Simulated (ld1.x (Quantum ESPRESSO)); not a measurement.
# Pseudopotential generation for Pb (Z = 82): TM, revPBE, scalar-relativistic.

```
Element                 : lead (Pb)
Generator               : ld1.x (Quantum ESPRESSO) 7.5
Type                    : norm-conserving Troullier–Martins (Kleinman–Bylander form)
Functional              : revPBE
Relativity              : scalar-relativistic
Frozen core             : [Xe]
Valence charge          : 28
Reference configuration : 4f14 5d10 6s1 6p3
Partial waves           : 6s (bound): rc 1.45 bohr; 6p (bound): rc 2.65 bohr; 4f (bound): rc 0.55 bohr; 5d (bound): rc 1.10 bohr
Local potential         : the d channel
Core correction         : none
```

All-electron outer shells of the reference configuration (revPBE, scalar-relativistic, ld1.x):

```
shell  level (eV)  outermost node (bohr)  outermost maximum (bohr)
   5s     -145.94                   0.45                      0.79
   4f     -134.66                      –                      0.35
   5p      -87.63                   0.49                      0.89
   5d      -22.85                   0.52                      1.07
   6s      -13.07                   1.01                      1.95
   6p       -4.16                   1.18                      2.60
```

(1) Is a potential produced?

Answers

(1) No. ld1.x (Quantum ESPRESSO) 7.5 stopped with "run_pseudo: Errors in PS-KS equation": the pseudo-atom solver did not find the valence states with the expected number of nodes, which is the usual sign of a ghost state. Before that it printed "Warning: n=4, l=3 expected 0 nodes, found 1".

Run time: the calculation behind this lasted 0.64 s of wall time on one thread (processor not recorded).
